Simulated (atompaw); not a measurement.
# Mn PAW (atompaw): all-electron and pseudo phase curves

| Item | Value |
| --- | --- |
| Element | manganese (Mn) |
| Generator | atompaw 4.2.0.5 |
| Type | PAW |
| Functional | PBE |
| Relativity | scalar-relativistic |
| Frozen core | [Ar] |
| Valence charge | 7 |
| Reference configuration | 3d5.5 4s1.5 4p0 |
| Partial waves | 4s (bound): rc 2.90 bohr; 4s channel at -0.06 Ry: rc 2.90 bohr; 4p (bound, empty): rc 2.90 bohr; 4p channel at 3.2 Ry: rc 2.90 bohr; 3d (bound): rc 1.90 bohr; 3d channel at 3.75 Ry: rc 1.90 bohr |
| Local potential | troulliermartins scheme with l = 3 at -0.5 Ry, radius 2.75 bohr |
| Core correction | smooth core density matched at 2.20 bohr |
| Augmentation charge | sinc compensation charge, radius 2.80 bohr; PAW radius 2.90 bohr; waves and projectors: custom rrkj gramschmidtortho |

The phase is arctan(r·u′/u) with u = r·R(r), unwrapped; energies in Ry, scanned from -2 to 5 Ry. A pole is an energy at which the radial function vanishes at the test radius. The pseudo phase is shifted by a multiple of π to meet the all-electron one at the reference energy, and phase errors are pseudo minus all-electron; the curves can meet again beyond the range given. Levels narrower than the energy grid can be missing from the lists of poles.

| channel | radius (bohr) | reference energy (Ry) | poles, all-electron | poles, pseudo | unbroken range about the reference energy with phases within 0.05 rad | phase error 1 Ry above the reference energy (rad) |
| --- | --- | --- | --- | --- | --- | --- |
| s | 2.90 | -0.34 | 1.01 | 1.01, 3.38 | below 2.4 | -0.000 |
| p | 2.90 | -0.08 | 1.85 | 1.84 | below 4.3 | -0.002 |
| d | 2.90 | -0.36 | -0.25, 3.35 | -0.25, 3.35 | below 1.0 | +0.017 |

Phases in the s channel:

```csv
E (Ry),all-electron,pseudo
-2.00,1.265,1.265
-1.76,1.232,1.231
-1.52,1.186,1.186
-1.28,1.119,1.118
-1.04,1.010,1.009
-0.80,0.807,0.807
-0.56,0.367,0.367
-0.32,-0.420,-0.420
-0.08,-1.000,-1.000
0.16,-1.266,-1.266
0.40,-1.403,-1.403
0.64,-1.487,-1.487
0.88,-1.545,-1.546
1.12,-1.590,-1.591
1.36,-1.628,-1.630
1.60,-1.663,-1.666
1.84,-1.696,-1.704
2.08,-1.733,-1.748
2.32,-1.774,-1.809
2.56,-1.824,-1.914
2.80,-1.891,-2.227
3.04,-1.988,-4.001
3.28,-2.148,-4.631
3.52,-2.448,-4.795
3.76,-3.019,-4.906
4.00,-3.688,-5.028
4.24,-4.086,-5.212
4.48,-4.288,-5.575
4.72,-4.404,-6.306
4.96,-4.477,-7.004
```

Time and hardware: the atompaw run behind this took 6.8 s of wall time on one thread (processor not recorded).
